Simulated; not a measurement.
U3+, configuration [Rn] 5f2.5 7p0.5 (fractional occupations, a model configuration). Method: scalar-relativistic Kohn-Sham, BLYP, spin-polarised, spherical densities, point nucleus; open shells are filled with parallel spins first (spin-orbit coupling, left out, can overturn this in heavy ions); computed with a radial shooting solver on a logarithmic mesh with Libxc functionals.

X-ray form factor f0, the Fourier transform of the density (f0(0) = 89):

| sin(theta)/lambda (1/angstrom) | f0 (electrons) |
|---|---|
| 0.05 | 87.958 |
| 0.1 | 85.184 |
| 0.15 | 81.377 |
| 0.2 | 77.113 |
| 0.25 | 72.780 |
| 0.3 | 68.637 |
| 0.4 | 61.369 |
| 0.5 | 55.372 |
| 0.6 | 50.248 |
| 0.8 | 41.826 |
| 1 | 35.380 |
| 1.25 | 29.187 |
| 1.5 | 24.279 |
| 2 | 17.610 |

Run time: the run behind this took 0.44 s of wall time on one thread (processor not recorded).
